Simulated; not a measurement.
All-electron atom: Au XLV in [Ar] 3d10 4s2 4p4 5s1 (not the ground configuration). Calculated with a radial shooting solver on a logarithmic mesh with Libxc functionals: scalar-relativistic Kohn-Sham, PBE, spin-polarised, spherical densities, finite nucleus; open shells are filled with parallel spins first (spin-orbit coupling, left out, can overturn this in heavy ions); Fermi nuclear charge, rms radius 5.4371 fm.

Normalised radial functions P(r) = r R(r), r in bohr:

| r | 4s up | 4p down |
|---|---|---|
| 0.001362 | 0.2654 | 0.0116 |
| 0.001547 | 0.2896 | 0.0143 |
| 0.001759 | 0.3151 | 0.0177 |
| 0.001999 | 0.3419 | 0.0219 |
| 0.002272 | 0.3697 | 0.0270 |
| 0.002562 | 0.3964 | 0.0328 |
| 0.002911 | 0.4252 | 0.0404 |
| 0.003309 | 0.4536 | 0.0498 |
| 0.003761 | 0.4809 | 0.0612 |
| 0.004274 | 0.5062 | 0.0751 |
| 0.004858 | 0.5282 | 0.0921 |
| 0.005521 | 0.5454 | 0.1125 |
| 0.006225 | 0.5557 | 0.1355 |
| 0.007075 | 0.5586 | 0.1646 |
| 0.008042 | 0.5508 | 0.1991 |
| 0.00914 | 0.5299 | 0.2398 |
| 0.01039 | 0.4933 | 0.2870 |
| 0.01181 | 0.4386 | 0.3413 |
| 0.01342 | 0.3636 | 0.4025 |
| 0.01513 | 0.2734 | 0.4658 |
| 0.0172 | 0.1557 | 0.5385 |
| 0.01954 | 0.0169 | 0.6143 |
| 0.02221 | -0.1396 | 0.6898 |
| 0.02525 | -0.3076 | 0.7598 |
| 0.02869 | -0.4775 | 0.8176 |
| 0.03261 | -0.6359 | 0.8544 |
| 0.03677 | -0.7589 | 0.8609 |
| 0.04179 | -0.8447 | 0.8271 |
| 0.0475 | -0.8636 | 0.7408 |
| 0.05398 | -0.7974 | 0.5933 |
| 0.06135 | -0.6339 | 0.3806 |
| 0.06973 | -0.3723 | 0.1066 |
| 0.07925 | -0.0273 | -0.2137 |
| 0.08936 | 0.3417 | -0.5314 |
| 0.1016 | 0.7333 | -0.8498 |
| 0.1154 | 1.0558 | -1.0967 |
| 0.1312 | 1.2352 | -1.2166 |
| 0.1491 | 1.2084 | -1.1613 |
| 0.1695 | 0.9416 | -0.9037 |
| 0.1926 | 0.4475 | -0.4514 |
| 0.2172 | -0.1630 | 0.1052 |
| 0.2468 | -0.8634 | 0.7548 |
| 0.2805 | -1.4802 | 1.3487 |
| 0.3188 | -1.8883 | 1.7736 |
| 0.3624 | -2.0127 | 1.9507 |
| 0.4118 | -1.8553 | 1.8630 |
| 0.4681 | -1.4947 | 1.5626 |
| 0.5278 | -1.0800 | 1.1789 |
| 0.5998 | -0.6664 | 0.7665 |
| 0.6817 | -0.3532 | 0.4312 |
| 0.7748 | -0.1585 | 0.2068 |
| 0.8806 | -0.0591 | 0.0830 |
| 1.001 | -0.0180 | 0.0274 |
| 1.138 | -0.0043 | 0.0072 |
| 1.283 | -0.0009 | 0.0017 |
| 1.458 | -0.0001 | 0.0003 |
| 1.657 | 0.0000 | 0.0000 |
| 1.883 | 0.0000 | 0.0000 |

4s up: eigenvalue -2566.4 eV, 3 radial nodes at r = 0.0198, 0.0800, 0.211 bohr, <r> = 0.364 bohr, 90 % of the charge inside 0.514 bohr. 4p down: eigenvalue -2345.2 eV, 2 radial nodes at r = 0.0729, 0.213 bohr, <r> = 0.375 bohr, 90 % of the charge inside 0.534 bohr.

Cost: the run behind this needed 0.15 s (wall time) on one thread (processor not recorded).
